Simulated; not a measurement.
Ionisation ladder of actinium, from Ac LXVII to Ac LXXXVIII. Each ion is in the ground configuration listed by NIST, and IE = E(next ion) - E(this ion). All-electron calculation, scalar-relativistic Kohn-Sham, LDA (Slater exchange, VWN5 correlation), spin-polarised, spherical densities, finite nucleus; open shells are filled with parallel spins first (spin-orbit coupling, left out, can overturn this in heavy ions); Fermi nuclear charge, rms radius 5.6697 fm. Program: a radial shooting solver on a logarithmic mesh with Libxc functionals.

species      configuration  E (hartree)  IE, Delta-SCF (eV)  -e(HOMO) (eV)     HOMO  <r> HOMO (bohr)  IE, NIST (eV)    kind  error (eV)
Ac LXVII          [Ar] 3d5  -21161.0165              7699.5         7619.0    3d up            0.135           7600  theory       +99.5
Ac LXVIII         [Ar] 3d4  -20878.0659              7869.8         7788.7    3d up            0.134           7950  theory       -80.2
Ac LXIX           [Ar] 3d3  -20588.8575              8040.9         7959.5    3d up            0.133           8120  theory       -79.1
Ac LXX            [Ar] 3d2  -20293.3582              8212.9         8131.1    3d up            0.133           8310  theory       -97.1
Ac LXXI           [Ar] 3d1  -19991.5410              8385.3         8303.3    3d up            0.132           8480  theory       -94.7
Ac LXXII              [Ar]  -19683.3879              9211.3         9141.1       3p            0.147           8970  theory      +241.3
Ac LXXIII     [Ne] 3s2 3p5  -19344.8774              9364.0         9294.1  3p down            0.147           9120  theory      +244.0
Ac LXXIV      [Ne] 3s2 3p4  -19000.7585              9514.3         9445.6  3p down            0.146           9290  theory      +224.3
Ac LXXV       [Ne] 3s2 3p3  -18651.1137              9708.7         9636.1    3p up            0.145           9440  theory      +268.7
Ac LXXVI      [Ne] 3s2 3p2  -18294.3254              9864.2         9791.9    3p up            0.145          10480  theory      -615.8
Ac LXXVII     [Ne] 3s2 3p1  -17931.8221             10017.4         9946.2    3p up            0.144          10660  theory      -642.6
Ac LXXVIII        [Ne] 3s2  -17563.6910             11062.0        10996.4       3s            0.144          11030  theory       +32.0
Ac LXXIX          [Ne] 3s1  -17157.1693             11231.5        11165.5    3s up            0.143          11200  theory       +31.5
Ac LXXX               [Ne]  -16744.4211               24375          24182       2p           0.0546          23480  theory      +895.4
Ac LXXXI      [He] 2s2 2p5  -15848.6419               24788          24595  2p down           0.0544          23890  theory      +898.0
Ac LXXXII     [He] 2s2 2p4  -14937.7005               25193          25004  2p down           0.0541          24340  theory      +852.5
Ac LXXXIII    [He] 2s2 2p3  -14011.8919               25738          25536    2p up           0.0537          24760  theory      +977.9
Ac LXXXIV     [He] 2s2 2p2  -13066.0402               26161          25960    2p up           0.0535          28610  theory     -2449.2
Ac LXXXV      [He] 2s2 2p1  -12104.6468               26575          26380    2p up           0.0532          29160  theory     -2584.6
Ac LXXXVI         [He] 2s2  -11128.0190               29924          29765       2s           0.0581          29850  theory       +73.6
Ac LXXXVII        [He] 2s1  -10028.3485               30353          30191    2s up           0.0579        30293.1  theory       +59.9
Ac LXXXVIII           [He]   -8912.8972              120353         119704       1s           0.0143         119946  theory      +406.9

Reference values: NIST Atomic Spectra Database (exp. = measured, semi-emp. = semi-empirical, theory = theoretical value adopted there). Errors are taken from the NIST values before rounding. The ionisation energy per charge of the ion left behind rises most, in proportion, at Ac LXXXVIII ([He]), from 348.88 to 1367.6 eV. Open shells are spherical and high-spin; term and fine-structure splittings are not resolved. Spin-orbit splitting is averaged out at the scalar-relativistic level.

Cost: 23 timed runs behind this needed 0.02 to 0.11 s of wall time each (median 0.08 s), on one thread (processor not recorded).
